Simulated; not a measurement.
A set of 12 reactions (isomerisation), with CCSD(T)/CBS values in kJ/mol:

```tsv
reaction	ΔE
`OB1CC[Se]1` → `C=CB(O)[SeH]`	22.8
`C[O][Ge][SH]` → `C[S][Ge][OH]`	-48.7
`BC(C)=O` → `CC1BO1`	-71.7
`[CH3][InH][CH2]O` → `C[CH2][InH][OH]`	-130.2
`F[SiH](Cl)[NH][GeH3]` → `N[SiH](Cl)[GeH2][F]`	104.9
`C[SiH2][SiH2]O` → `CO[SiH2][SiH3]`	91.2
`CSC([SiH3])S` → `CS[SiH](C)S`	-231.3
`C1C[C@H]2C[C@@H]12` → `CC1=CC1C`	59.9
`C=CC=[Se]` → `C=C1C[Se]1`	18.4
`OCCO[SiH3]` → `CO[SiH](C)O`	-230.9
`CC(F)(F)C(F)CF` → `CC(F)C(F)(F)CF`	-0.2
`[SiH3]C#CS[SiH3]` → `C=C1[SiH2][SiH2]S1`	-88.9
```

Program: an electronic-structure code. Geometries: PBE0-D4/def2-TZVP. ΔE: electronic, gas phase. CBS: MP2 limit from def2 TZ/QZ plus the TZ coupled-cluster correction, frozen cores. DFT in def2-TZVPP. B3LYP here is the variant with VWN-RPA as its local correlation; programs differ in this. def2 core potentials past Kr. For Ge, In, Se outer-core shells are correlated without core-valence functions, which leaves a few kJ/mol of doubt a bond. Scalar relativity is left out up to krypton. Each species was taken in one conformer, which may not be the lowest. Close contacts that the SMILES don't draw, and that count in the energies: O···B 1.75 Å in `BC(C)=O`.

**Question.** Give the mean, mean absolute and largest difference (level minus CCSD(T)/CBS, kJ/mol) for: B3LYP-D4, ωB97X-V, ωB97M-V, B2PLYP, PBE, r2SCAN, PBE0, B3LYP, HF/def2-TZVPP, MP2/def2-TZVPP, HF/def2-QZVPP, SCS-MP2/def2-QZVPP, HF/CBS(def2), MP2/CBS(def2). (An estimate is asked.)

**Answer.** The program gave:
| level | mean | mean absolute | largest |
| --- | --- | --- | --- |
| B3LYP-D4 | -0.7 | 7.0 | -16.0 |
| ωB97X-V | 0.6 | 7.1 | -14.1 |
| ωB97M-V | 0.5 | 4.0 | 10.9 |
| B2PLYP | 0.6 | 4.9 | 15.7 |
| PBE | -1.5 | 9.6 | -28.8 |
| r2SCAN | -2.1 | 5.4 | -11.2 |
| PBE0 | -1.3 | 9.3 | -21.9 |
| B3LYP | -0.4 | 8.4 | -19.2 |
| HF/def2-TZVPP | 2.2 | 12.6 | 35.7 |
| MP2/def2-TZVPP | 1.7 | 5.8 | 14.8 |
| HF/def2-QZVPP | 2.1 | 12.5 | 36.1 |
| SCS-MP2/def2-QZVPP | 1.4 | 3.8 | 21.0 |
| HF/CBS(def2) | 2.1 | 12.5 | 36.2 |
| MP2/CBS(def2) | -0.7 | 7.2 | -14.0 |

The largest T1 diagnostic in the set is 0.018, for `C=CC=[Se]` (customary mark 0.02).

CCSD(T)/CBS is a level of theory with its own doubt, and the functionals carry their triple-zeta basis error, so these figures describe this set and don't rank the functionals.

Wall times of runs on species here (8 to 14 atoms): PBE0-D4/def2-TZVPP single point (24 runs), 1.9 to 17 s each on 2 to 4 threads, plus one NVIDIA H100 GPU for 3 of the runs; wB97X-V/def2-TZVPP single point (24 runs), 4.3 to 19 s each on 2 to 4 threads, plus one NVIDIA H100 GPU for 3 of the runs; MP2/def2-QZVPP single point (23 runs), 13 to 44 s each on 2 to 4 threads, plus one NVIDIA H100 GPU for 3 of the runs; CCSD(T)/def2-TZVPP single point (24 runs), 3.7 s to 6.2 min each on 2 to 4 threads, plus one NVIDIA H100 GPU for 4 of the runs. They ran on various AMD EPYC, Arm Neoverse and Intel Xeon processors (where recorded). Some hosts and some GPUs were shared with other jobs. The program was a development build.
